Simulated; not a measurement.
Po4+, configuration [Hg].

Calculated with a radial shooting solver on a logarithmic mesh with Libxc functionals: scalar-relativistic Kohn-Sham, MS2 meta-GGA, spin-polarised, spherical densities, finite nucleus; meta-GGA in the generalised Kohn-Sham scheme; Fermi nuclear charge, rms radius 5.5628 fm.

Energy parts (eV):
| part | energy |
|---|---|
| total | -603596.34 |
| kinetic | 686627.36 |
| electron-nucleus | -1506954.77 |
| Hartree | 227619.33 |
| exchange-correlation | -10888.25 |

Orbitals (lengths in bohr, moments of r in powers of bohr; <r^-3> diverges for s and p1/2):
[
 {"orbital": "1s", "occ.": "2", "eigenvalue (eV)": "-93312.77", "<r>": "0.01553", "<r^-3>": "-"},
 {"orbital": "2s", "occ.": "2", "eigenvalue (eV)": "-16886.72", "<r>": "0.06535", "<r^-3>": "-"},
 {"orbital": "2p", "occ.": "6", "eigenvalue (eV)": "-14408.20", "<r>": "0.05967", "<r^-3>": "32560"},
 {"orbital": "3s", "occ.": "2", "eigenvalue (eV)": "-4134.938", "<r>": "0.1686", "<r^-3>": "-"},
 {"orbital": "3p", "occ.": "6", "eigenvalue (eV)": "-3427.374", "<r>": "0.1710", "<r^-3>": "7622"},
 {"orbital": "3d", "occ.": "10", "eigenvalue (eV)": "-2727.545", "<r>": "0.1552", "<r^-3>": "910.3"},
 {"orbital": "4s", "occ.": "2", "eigenvalue (eV)": "-996.6151", "<r>": "0.3698", "<r^-3>": "-"},
 {"orbital": "4p", "occ.": "6", "eigenvalue (eV)": "-764.3328", "<r>": "0.3950", "<r^-3>": "1897"},
 {"orbital": "4d", "occ.": "10", "eigenvalue (eV)": "-501.7103", "<r>": "0.4140", "<r^-3>": "202.1"},
 {"orbital": "4f", "occ.": "14", "eigenvalue (eV)": "-214.3279", "<r>": "0.4289", "<r^-3>": "42.10"},
 {"orbital": "5s", "occ.": "2", "eigenvalue (eV)": "-213.2549", "<r>": "0.8112", "<r^-3>": "-"},
 {"orbital": "5p", "occ.": "6", "eigenvalue (eV)": "-147.6499", "<r>": "0.9201", "<r^-3>": "368.9"},
 {"orbital": "5d", "occ.": "10", "eigenvalue (eV)": "-73.7361", "<r>": "1.154", "<r^-3>": "28.00"},
 {"orbital": "6s", "occ.": "2", "eigenvalue (eV)": "-53.5779", "<r>": "1.889", "<r^-3>": "-"}
]

The highest occupied level is 6s at -53.578 eV. For comparison, the ionisation energy in NIST's Atomic Spectra Database is 57 eV (theoretical). In exact Kohn-Sham theory the highest level is minus the ionisation energy, but local and semilocal functionals leave it too shallow, through self-interaction and a potential that decays too fast; potentials with the right tail come closer.

Beside tabulated values, note that scalar-relativistic runs lack spin-orbit coupling.

Cost: the calculation behind this took 0.28 s of wall time on one thread (processor not recorded).
